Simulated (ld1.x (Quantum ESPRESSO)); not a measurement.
# Po: variants of one TM potential

Base potential:

| Property | Result |
| --- | --- |
| Element | polonium |
| Generator | ld1.x (Quantum ESPRESSO) 7.5 |
| Type | norm-conserving Troullier–Martins (Kleinman–Bylander form) |
| Functional | PBE |
| Relativity | scalar-relativistic |
| Frozen core | [Xe] 4f14 5d10 |
| Valence charge | 6 |
| Reference configuration | 6s2 6p4 |
| Partial waves | 6s (bound): rc 1.60 bohr; 6p (bound): rc 1.80 bohr |
| Local potential | all-electron potential smoothed inside 1.45 bohr (lloc = -1) |
| Core correction | none |

Cutoffs, loose and tight: the cutoffs (Ry, on a coarse ladder) from which the occupation-weighted sum of valence levels, in a spherical-Bessel basis at the reference potential, stays within 10 and 1 mRy of its value at 400 Ry. They do not see the model core or the augmentation charge, which bear on the density cutoff. Test errors are all-electron minus pseudo excitation energies from the reference, over the configurations 6s2 6p3; 6s2 6p2; 6s2 6p1; 6s0 6p6; 6s2 6p3.5; 6s1 6p4; 6s1 6p5. A dash means not determined; rows that change the core or the reference have their own tests.

A true bound ghost makes a file unfit for plane-wave use even where its test errors are small: the radial tests pick states by their node count and pass the ghost by.

```tsv
change	outcome	cutoff, loose	cutoff, tight	bound ghosts	largest test error (meV)
base	generated	50 Ry	100 Ry	s, p, d	-67
wave 6s (bound): rc 1.60 bohr becomes 6s (bound): rc 1.14 bohr	generated	over 300 Ry	over 300 Ry	s, p, d	+226
wave 6s (bound): rc 1.60 bohr becomes 6s (bound): rc 1.34 bohr	generated	120 Ry	200 Ry	s, p, d	+209
wave 6s (bound): rc 1.60 bohr becomes 6s (bound): rc 2.04 bohr	generated	35 Ry	70 Ry	s, p, d	+80
wave 6s (bound): rc 1.60 bohr becomes 6s (bound): rc 2.42 bohr	generated	35 Ry	70 Ry	s, p, d	-63
```

Q: What comes out with this change to the base: wave 6s (bound): rc 1.60 bohr becomes 6s (bound): rc 1.84 bohr?

A: outcome: generated; cutoff, loose: 35 Ry; cutoff, tight: 70 Ry; bound ghosts: s, p, d; largest test error (meV): +93.

Reading the sweep of the s radius (base included, trends over the rows without a ghost): Bound ghosts are found at 1.14, 1.34, 1.6, 1.84, 2.04, 2.42 bohr. Every judged row has one, so this setting neither creates nor removes them.

Run times: 6 timed runs behind this took 1.9 to 2.2 s of wall time each (median 2 s), on one thread (processor not recorded).
